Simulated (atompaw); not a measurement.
## What the settings do to the PAW (atompaw) potential of Hf

Base potential:

```json
{
  "Element": "Hf (Z = 72)",
  "Generator": "atompaw 4.2.0.5",
  "Type": "PAW",
  "Functional": "LDA (PW92)",
  "Relativity": "scalar-relativistic",
  "Frozen core": "[Kr] 4d10 4f14",
  "Valence charge": "12",
  "Reference configuration": "5s2 5p6 5d2 6s1 6p1",
  "Partial waves": "5s (bound): rc 1.50 bohr; 6s (bound): rc 2.80 bohr; 5p (bound): rc 2.40 bohr; 6p (bound): rc 2.00 bohr; 5d (bound): rc 2.80 bohr; 5d channel at 0.4 Ry: rc 2.80 bohr",
  "Local potential": "troulliermartins scheme with l = 3 at 0.5 Ry, radius 2.40 bohr",
  "Core correction": "smooth core density matched at 2.05 bohr",
  "Augmentation charge": "sinc compensation charge, radius 2.50 bohr; PAW radius 2.80 bohr; waves and projectors: custom polynom vanderbiltortho"
}
```

All-electron outer shells of the reference configuration (LDA (PW92), scalar-relativistic, ld1.x):

```csv
shell,level (eV),outermost node (bohr),outermost maximum (bohr)
4d,-207.95,0.23,0.47
5s,-68.66,0.55,1.01
5p,-37.19,0.60,1.16
4f,-18.52,–,0.45
6s,-6.19,1.36,2.82
5d,-4.09,0.67,1.69
6p,-2.16,1.65,3.95
```

Cutoffs, loose and tight: the cutoffs (Ry, on a coarse ladder) from which the occupation-weighted sum of valence levels, in a spherical-Bessel basis at the reference potential, stays within 10 and 1 mRy of its value at 400 Ry. They see the waves, projectors and local potential, not the compensation charge or the core. A dash means not determined.

A true bound ghost makes a file unfit for plane-wave use even where its test errors are small: the radial tests pick states by their node count and pass the ghost by.

```tsv
change	outcome	cutoff, loose	cutoff, tight	bound ghosts
base	generated	18 Ry	35 Ry	none
local potential troulliermartins scheme with l = 3 at 0.5 Ry, radius 1.16 bohr	failed: atompaw: The overlap operator has at least one negative eigenvalue!	–	–	–
local potential troulliermartins scheme with l = 3 at 0.5 Ry, radius 1.38 bohr	failed: atompaw: The overlap operator has at least one negative eigenvalue!	–	–	–
local potential troulliermartins scheme with l = 3 at 0.5 Ry, radius 1.50 bohr	failed: atompaw: The overlap operator has at least one negative eigenvalue!	–	–	–
local potential troulliermartins scheme with l = 3 at 0.5 Ry, radius 1.92 bohr	generated	18 Ry	35 Ry	s
local potential troulliermartins scheme with l = 3 at 0.5 Ry, radius 2.02 bohr	generated	18 Ry	35 Ry	s
local potential troulliermartins scheme with l = 3 at 0.5 Ry, radius 2.20 bohr	generated	18 Ry	35 Ry	none
local potential troulliermartins scheme with l = 3 at 0.5 Ry, radius 2.34 bohr	generated	18 Ry	35 Ry	none
local potential troulliermartins scheme with l = 3 at 0.5 Ry, radius 2.50 bohr	generated	18 Ry	35 Ry	none
```

(1) What comes out with this change to the base: local potential troulliermartins scheme with l = 3 at 0.5 Ry, radius 2.70 bohr?

(2) What comes out with this change to the base: local potential troulliermartins scheme with l = 3 at 0.5 Ry, radius 1.72 bohr?

Answers

(1) outcome: generated; cutoff, loose: 18 Ry; cutoff, tight: 35 Ry; bound ghosts: p.

(2) outcome: generated; cutoff, loose: 21 Ry; cutoff, tight: 35 Ry; bound ghosts: s, d, p.

Reading the sweep of the r_vloc (base included, trends over the rows without a ghost): The loose cutoff stays near 18 Ry. Bound ghosts are found at 1.72, 1.92, 2.02, 2.7 bohr. The generation fails at 1.16, 1.38, 1.5 bohr.

Timing: 11 timed runs behind this (3 unconverged or failed) lasted 6.4 to 7.3 s of wall time each (median 6.9 s), on one thread (processor not recorded).
